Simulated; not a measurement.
Saddle point of C₂H₈OSi, singlet (C₂H₈OSi (CCO[SiH3]) → SiH₄O ([OH][SiH3]) + C₂H₄ (C=C); bonds formed: O2–H5; bonds broken: O2–C3, C4–H5), PBE0-D4/def2-TZVP structure:

```
12
angstrom
Si 0.3253 0.8149 1.7957
O 0.7613 0.1792 0.3480
C -0.2584 -1.0951 -0.7437
C -0.2867 -0.2294 -1.8425
H 0.3619 0.4491 -0.8809
H -1.1527 1.0395 1.8599
H 1.0012 2.1220 2.0202
H 0.6808 -0.1073 2.9106
H 0.4919 -1.8693 -0.6502
H -1.1086 -1.1800 -0.0768
H 0.3959 -0.4081 -2.6649
H -1.2120 0.2844 -2.0755
```

Energies are electronic, without zero-point energy. Barriers and step energies count from the start structure reached by relaxing down the imaginary mode; all methods use the PBE0-D4 structures, on which another method's saddle can fall below an end. Program: an electronic-structure code. Basis: def2-TZVPP, with def2-QZVPP for the basis limit. Cores are frozen in the correlated methods. B3LYP uses VWN-RPA correlation. Extrapolation: Hartree–Fock as exp(−7.88 √X), correlation as X^−2.97.

```
      method  barrier (kcal/mol)  step energy (kcal/mol)
       SPW92               58.34                   20.46
      PBE-D4               58.77                   13.67
     BLYP-D4               58.32                    9.60
   r2SCAN-D4               63.22                   14.41
      B97M-V               66.54                   13.82
     PBE0-D4               66.89                   15.93
    B3LYP-D4               65.06                   11.84
  r2SCAN0-D4               69.13                   15.98
    BHLYP-D4               73.72                   14.24
CAM-B3LYP-D4                   ?                   14.18
     wB97X-V               70.67                   16.17
     wB97M-V               67.85                   13.49
      B2PLYP               66.40                   11.81
    PBE-QIDH                   ?                   16.55
  RPA on PBE               67.90                   12.41
          HF               84.16                   11.88
         MP2                   ?                   13.09
        CCSD               73.35                   12.64
     CCSD(T)               69.25                   12.13
```

Problem. Fill in the withheld barriers. (Judge from chemistry; the value comes from the calculation.)

Solution. The calculation gives: CAM-B3LYP-D4 68.80; MP2 68.19; PBE-QIDH 70.87 kcal/mol. Each is the energy of the saddle less that of the start structure, by the same method.

For comparison, the barrier by CCSD(T) at an estimated basis limit (MP2 extrapolated from triple and quadruple zeta, plus CCSD(T) − MP2 in triple zeta) is 68.82 kcal/mol.

T1 diagnostic: at most 0.020.

Labels in which every atom is bracketed show which atoms are joined, not bond orders.

For scale, one of the runs: CCSD(T)/def2-TZVPP, 247 basis functions, launched by `dft run in.yaml --threads 4 --pin off --events-out ev --progress --plain --max-ram 9574MiB`. Time: 2.1 min of wall clock on 4 CPU threads of an Arm Neoverse V1; the host was shared. Peak host memory: 5.1 GiB.
